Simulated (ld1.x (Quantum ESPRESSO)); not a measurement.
# Building the PAW potential for iridium (Ir) (LDA (PZ), scalar-relativistic).

Ir (Z = 77), PAW, made with ld1.x (Quantum ESPRESSO) 7.5 (LDA (PZ), scalar-relativistic). Core [Kr] 4d10, reference 4f14 5s2 5p6 5d7 6s1.5 6p0.5. Waves: 5s (bound): rcut 1.25, rcutus 1.30 bohr; 6s (bound): rcut 1.25, rcutus 1.30 bohr; 5p (bound): rcut 1.65, rcutus 2.00 bohr; 6p (bound): rcut 1.65, rcutus 2.00 bohr; 5d (bound): rcut 1.30, rcutus 1.80 bohr; 5d channel at 0.05 Ry: rcut 1.30, rcutus 1.80 bohr; 4f (bound): rcut 0.75, rcutus 1.05 bohr; 4f channel at 0.55 Ry: rcut 0.75, rcutus 1.05 bohr. Local part: all-electron potential smoothed inside 0.80 bohr (lloc = -1). Core correction: Bessel-smoothed model core inside 1.00 bohr. Augmentation charge: BESSEL, radius 0.85 bohr.

All-electron outer shells of the reference configuration (LDA (PZ), scalar-relativistic, ld1.x):

| shell | level (eV) | outermost node (bohr) | outermost maximum (bohr) |
| --- | --- | --- | --- |
| 4p | -497.13 | 0.23 | 0.42 |
| 4d | -291.85 | 0.21 | 0.42 |
| 5s | -99.28 | 0.50 | 0.89 |
| 4f | -63.52 | – | 0.39 |
| 5p | -55.91 | 0.54 | 1.01 |
| 5d | -8.28 | 0.59 | 1.31 |
| 6s | -7.28 | 1.17 | 2.38 |
| 6p | -1.87 | 1.39 | 3.38 |

Calculated quality:

```
Ghost test                                : ghost state, extra bound levels that the all-electron valence spectrum of the same l lacks: s at -611.6 eV (p not tested); a true bound ghost makes a file unfit for plane-wave use (spherical-Bessel basis up to 400 Ry, 20 bohr box)
Largest excitation error                  : -1012 meV (all-electron minus pseudo) for 4f13 5s2 5p6 5d8 6s2 6p0, out of 7 test configurations
Lowest eigenvalue of the overlap operator : -0.60 (p channel); it is negative, so in a basis up to 400 Ry S is not positive definite and the file is unfit for use
```

Note: ghost state, extra bound levels that the all-electron valence spectrum of the same l lacks: s at -611.6 eV (p not tested). A true bound ghost makes a file unfit for plane-wave use. Its overlap operator is not positive definite in a basis up to 400 Ry (lowest eigenvalue p -0.60), so the file is unfit for use: the generalised eigenproblem breaks down once the basis is large enough, and its test numbers describe a broken file.

Generation and tests took about 4.3 s on one core of a shared server CPU.
